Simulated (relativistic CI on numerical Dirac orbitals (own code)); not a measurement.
# Cn XXXVII: q coefficients and field-shift factors

Computed by Dirac-Coulomb-Breit CI, orbitals from a KLI potential per configuration, derivatives by finite differences, unscaled Slater integrals, QED left out (own radial code, finite nucleus).

CI space (outside the closed core [Kr] 4d10 4f14): 5s2.5p6.5d8, 5s2.5p6.5d7.5f, 5s2.5p5.5d9, 5s2.5p4.5d10, 5s2.5p6.5d7.6s, 5s.5p6.5d9, 5s2.5p6.5d7.6p, 5s2.5p6.5d6.6s2. Levels of other configurations are missing.

With x = (α/α₀)² − 1 an excitation energy changes as ω = ω₀ + qx; K = 2q/ω₀ is the relative enhancement. Terms are leading LS components, so labels can repeat. The field-shift factor is F = δν/δ⟨r²⟩ for the transition from the lowest level.

Lowest level 5s2.5p6.5d8 3F_4.

| Level | ω₀ (cm⁻¹) | q (cm⁻¹) | K | F (GHz/fm²) |
| --- | --- | --- | --- | --- |
| 5s2.5p6.5d8 1D_2 | 21075 | -796.2 | -0.0756 | 3.92 |
| 5s2.5p6.5d8 1S_0 | 73218 | 2508 | 0.0685 | 11 |
| 5s2.5p6.5d8 3F_3 | 295155 | 307300 | 2.08 | 126 |
| 5s2.5p6.5d8 3P_2 | 319827 | 308300 | 1.93 | 129 |
| 5s2.5p6.5d8 3P_1 | 330758 | 308200 | 1.86 | 133 |
| 5s2.5p6.5d8 1G_4 | 336566 | 305500 | 1.82 | 131 |
| 5s2.5p6.5d8 3F_2 | 610464 | 616000 | 2.02 | 251 |
| 5s2.5p6.5d8 3P_0 | 673818 | 617200 | 1.83 | 257 |
| 5s2.5p6.5d7.5f 3G°_4 | 1606962 | 3425 | 0.00426 | 290 |
| 5s2.5p6.5d7.5f 3D°_3 | 1610699 | 66170 | 0.0822 | 307 |
| 5s2.5p6.5d7.5f 5G°_5 | 1616602 | -420.9 | -0.000521 | 292 |
| 5s2.5p6.5d7.5f 3P°_2 | 1619429 | 61570 | 0.076 | 308 |
| 5s2.5p6.5d7.5f 3F°_2 | 1627686 | 28090 | 0.0345 | 300 |
| 5s2.5p6.5d7.5f 3H°_6 | 1633750 | -2634 | -0.00322 | 293 |
| 5s2.5p6.5d7.5f 3I°_7 | 1638517 | -7837 | -0.00957 | 291 |
| 5s2.5p6.5d7.5f 3D°_1 | 1640336 | 17440 | 0.0213 | 299 |
| 5s2.5p5.5d9 3F°_4 | 1649671 | 207500 | 0.252 | 356 |
| 5s2.5p5.5d9 3F°_4 | 1651891 | 132500 | 0.16 | 323 |
| 5s2.5p5.5d9 1D°_2 | 1656598 | 217400 | 0.262 | 356 |
| 5s2.5p6.5d7.5f 3F°_3 | 1658583 | 2689 | 0.00324 | 297 |
| 5s2.5p6.5d7.5f 3P°_0 | 1670905 | -4337 | -0.00519 | 295 |
| 5s2.5p5.5d9 3D°_3 | 1674223 | 177200 | 0.212 | 350 |
| 5s2.5p6.5d7.5f 3F°_3 | 1690800 | 294 | 0.000348 | 298 |

At this charge energies of transitions that change n are usually good to better than 1 %, and those within a shell (Δn = 0) to a few per cent. Terms inside the open d or f shell come out 10 to 20 % too wide with unscaled integrals.
